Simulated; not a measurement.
The gradient vanishes at this geometry of [H7Si3]+.

```xyz
10

Si     2.0543     0.1397     0.6511
Si    -0.0697    -0.7506     0.1267
Si    -1.9709     0.3593    -0.7237
H      2.9054    -0.9525     1.1633
H      1.7282     1.1904     1.6456
H      2.4923     0.7095    -0.6463
H     -0.2794    -2.2065     0.3479
H     -1.6297     1.7836    -0.9107
H     -2.9862     0.1046     0.3272
H     -2.2443    -0.3776    -1.9813
```
Charge +1, spin multiplicity 1.

Problem. Minimum or saddle, according to PBE0/def2-TZVP, restricted?

Solution. First-order saddle, 65i cm⁻¹. Harmonic wavenumbers (cm⁻¹): 65i, 25, 94, 269, 325, 380, 429, 452, 550, 571, 723, 824 (the lowest ones). The lowest imaginary mode moves mainly H6, H5, H4, H7. Stepping along it and relaxing lowers the energy by 0.77 kJ/mol: the bonds are kept (that point against this one: another conformation, H–Si–Si–Si torsions 10/11/109/134° against 1/58/59/121/122/180°), and the point group is then C2 (minimum).
